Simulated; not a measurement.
Total energies of Si(NMeEt)Me3 (C₆H₁₇NSi) from the program at PBE-D4/def2-TZVP, gas phase (1 Eh = 27.2114 eV = 2625.5 kJ/mol). The reference geometry is relaxed at PBE-D4/def2-SVP.

| state | geometry | energy (Eh) |
| --- | --- | --- |
| charge 0 singlet | reference | -582.74004 |
| charge 1 doublet | reference | -582.46319 |
| charge 1 doublet | relaxed at PBE-D4/def2-SVP | -582.47425 |
| free Si atom (triplet) | – | -289.22285 |
| free N atom (quartet) | – | -54.53214 |
| free C atom (triplet) | – | -37.79597 |
| free H atom (doublet) | – | -0.49962 |

Work out the vertical ionisation energy to the doublet.

E(charge 1 doublet) − E(charge 0 singlet) = -582.46319 − (-582.74004) = 0.27685 Eh = 7.53 eV. For comparison, −ε of the highest occupied level is 4.66 eV at this level, 2.87 eV less.

How much does the charge 1 doublet relax, and what is the adiabatic ionisation energy?

Relaxation: -582.46319 − (-582.47425) = 0.01106 Eh = 0.30 eV. Adiabatic ionisation energy: 0.26579 Eh = 7.23 eV, without zero-point energy. 

What is the binding energy per atom against free atoms?

Atoms: 1 × (-289.22285) + 1 × (-54.53214) + 6 × (-37.79597) + 17 × (-0.49962) = -579.02435 Eh. Binding: -579.02435 − (-582.74004) = 3.71569 Eh = 101.11 eV, or 4.04 eV for each of 25 atoms (no zero-point energy, no counterpoise term).

Cost: 3 timed runs behind this (PBE-D4/def2-TZVP single point; inputs of 25 atoms) took 9.5 to 20 s of wall time each, on 4 threads of Intel Xeon at 2.5 GHz. Launch command: `dft run in.yaml --threads 4 --pin off --events-out ev --progress --plain --max-ram 4787MiB`. The hosts were shared, and the program was a development build.
